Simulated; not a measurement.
Reactions of `O[SiH](O)S[SiH](O)F`.

Program: an electronic-structure code. Geometries: PBE0-D4/def2-TZVP. ΔE: electronic, gas phase. CBS: MP2 limit from def2 TZ/QZ plus the TZ coupled-cluster correction, frozen cores. This one scheme is used for every species. def2 core potentials past Kr. For I outer-core shells are correlated without core-valence functions, which leaves a few kJ/mol of doubt a bond. One conformer a species, not always the lowest.

```
                                                                                   reaction  HF/CBS(def2) (kJ/mol)  CCSD(T)/CBS(def2) (kJ/mol)
                    `O[SiH](O)S[SiH](O)F` + `CN[SiH3]` → `O[SiH](F)N[SiH3]` + `CS[SiH](O)O`                    -46                         -34
                                `O[SiH](O)S[SiH](O)F` + `BO` → `BO[SiH](O)F` + `O[SiH](O)S`                    -63                         -27
                `O[SiH](O)S[SiH](O)F` + `O[SiH](F)F` → `O[SiH](O)O[SiH](F)F` + `O[SiH](F)S`                    -91                         -57
  `O[SiH](O)S[SiH](O)F` + `Cl[SiH2]C[SiH2]Cl` → `O[SiH](O)C[SiH2]Cl` + `O[SiH](F)S[SiH2]Cl`                      2                           1
                                  `O[SiH](O)S[SiH](O)F` + CH₄ → `C[SiH](F)S[SiH](O)O` + H₂O                    123                         107
                                 `O[SiH](O)S[SiH](O)F` + HCl → `O[SiH](O)S[SiH](O)Cl` + H–F                     65                          49
`O[SiH](O)S[SiH](O)F` + `[CH3][Al]([Cl])[I]` → `O[SiH](O)S[SiH](O)Cl` + `[CH3][Al]([F])[I]`                     38                          31
`O[SiH](O)S[SiH](O)F` + `O[SiH](F)O[SiH2]Cl` → `O[SiH](O)O[SiH](O)F` + `O[SiH](F)S[SiH2]Cl`                    -10                          -4
             `O[SiH](O)S[SiH](O)F` + `C[SiH](N)O` → `C[Si@H](O)N[Si@@H](O)F` + `O[SiH](O)S`                    -27                         -10
                                  `O[SiH](O)S[SiH](O)F` + H₂O → `O[SiH](O)S[SiH](O)O` + H–F                     49                          41
```

Largest T1 diagnostic: 0.014, for `BO`.

Wall times of runs on species here (2 to 15 atoms): PBE0-D4/def2-TZVP relaxation (26 runs), 0.65 s to 2.2 min each on 2 to 4 threads, plus one NVIDIA H100 GPU for 10 of the runs; PBE0-D4/def2-TZVP vibrational analysis (16 runs), 0.8 s to 2.8 min each on 2 to 4 threads, plus one NVIDIA H100 GPU for 2 of the runs. They ran on various AMD EPYC and Arm Neoverse processors (where recorded). Some hosts and some GPUs were shared, so the times are rough. The program was a development build.
